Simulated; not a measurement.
Level of theory: frozen-core CCSDT(Q)/cc-pVDZ // PBE0-D3(BJ)/def2-TZVP.

Input:
```yaml
crystal:
  periodic: [false, false, false]
  atoms:
    - { symbol: B, position_ang: [-0.783661, -0.096404, -0.037313] }
    - { symbol: Ge, position_ang: [1.15602, -0.544442, 0.0869] }
    - { symbol: H, position_ang: [-1.603504, -0.959162, -0.04092] }
    - { symbol: H, position_ang: [-1.049031, 1.067892, -0.105555] }
    - { symbol: H, position_ang: [2.280175, 0.532117, 0.096889] }
basis:
  gaussian: { orbitals: cc-pVDZ }
correlation:
  method: ccsdt_q
magnetization:
  spin_polarized: true
  initial_magnetization: 2
```

Output:

```
WARN dft: RAYON_NUM_THREADS=2 ignored (pool sized by the plan → 2); use --threads N
Functional definition: HF
1084 factors; integrals over basis functions are off by at most 2.5e-7 eV
mean field evaluation 1: about -57188.5431 eV, gradient 9.8e0 eV
mean field evaluation 2: about -57188.5716 eV, gradient 9.8e0 eV
mean field evaluation 4: about -57189.8029 eV, gradient 1.6e0 eV
mean field evaluation 8: about -57189.9189 eV, gradient 2.1e-1 eV
mean field evaluation 16: about -57188.5430 eV, gradient 9.8e0 eV
mean field evaluation 32: about -57186.1026 eV, gradient 3.7e0 eV
mean field -57189.92133300 eV, -2101.6908442669 hartree, gradient 2.2e-6 eV, S^2 2.006909; 0 other end points of the search recorded, 0 dependent functions left out
10 core orbitals not correlated
reference -57189.92133300 eV, -2101.6908442669 hartree; 11, 9 occupied and 35, 37 virtual orbitals, 1084 factors
second order -4.54374622 eV of doubles, -0.00000000 eV of singles
cycle   1  -5.20015367 eV  change   -6.6e-1 eV  update   7.8e-2
cycle   2  -5.60604126 eV  change   -4.1e-1 eV  update   3.5e-2
cycle   3  -5.69093865 eV  change   -8.5e-2 eV  update   2.1e-2
cycle   4  -5.69774695 eV  change   -6.8e-3 eV  update   1.2e-2
cycle   5  -5.69867516 eV  change   -9.3e-4 eV  update   5.4e-3
cycle   6  -5.69991800 eV  change   -1.2e-3 eV  update   2.7e-3
cycle   7  -5.69922041 eV  change    7.0e-4 eV  update   1.0e-3
cycle   8  -5.70001792 eV  change   -8.0e-4 eV  update   5.1e-4
cycle   9  -5.70016603 eV  change   -1.5e-4 eV  update   2.5e-4
cycle  10  -5.69985575 eV  change    3.1e-4 eV  update   1.2e-4
cycle  11  -5.69994440 eV  change   -8.9e-5 eV  update   5.3e-5
cycle  12  -5.69998647 eV  change   -4.2e-5 eV  update   2.6e-5
cycle  13  -5.70001259 eV  change   -2.6e-5 eV  update   1.2e-5
cycle  14  -5.70001901 eV  change   -6.4e-6 eV  update   5.4e-6
cycle  15  -5.70001601 eV  change    3.0e-6 eV  update   2.7e-6
cycle  16  -5.70001275 eV  change    3.3e-6 eV  update   1.4e-6
cycle  17  -5.70001235 eV  change    4.0e-7 eV  update   6.8e-7
perturbative correction -0.00542343 eV, -0.0001993073 hartree
Total energy: -57195.62676878 eV, -2101.9005151644 hartree
```
